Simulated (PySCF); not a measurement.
The multiplicity was assumed; other spin states weren't computed. def2 core potentials replace the inner electrons of W. The geometry has D3h symmetry (within 0.05 Å) and had no frequency check at the DFT level, so a distortion to lower symmetry isn't ruled out.

**W3O9 started as a ring (charge 0, multiplicity 1)**

Calculation: PySCF with TPSSh-D3(BJ)/def2-SVP // PBE-D3(BJ)/def2-SVP.

```yaml
HOMO: -9.09 eV
dipole_moment: 0.00 D
LUMO: -4.21 eV
HOMO–LUMO gap: 4.88 eV
total_energy: -878.3464 Ha
cost: around 90 core-minutes (rough)
```

```xyz
12

W      2.0520    -0.0023    -0.0005
W     -1.0237     1.7780     0.0017
W     -1.0281    -1.7758    -0.0013
O      0.8760     1.5129     0.0006
O     -1.7481     0.0020    -0.0012
O      0.8718    -1.5141     0.0000
O      3.0733    -0.0041     1.3836
O      3.0711    -0.0033    -1.3863
O     -1.5323     2.6594     1.3885
O     -1.5336     2.6647    -1.3813
O     -1.5400    -2.6592     1.3831
O     -1.5385    -2.6582    -1.3869
```
Charge 0, spin multiplicity 1.
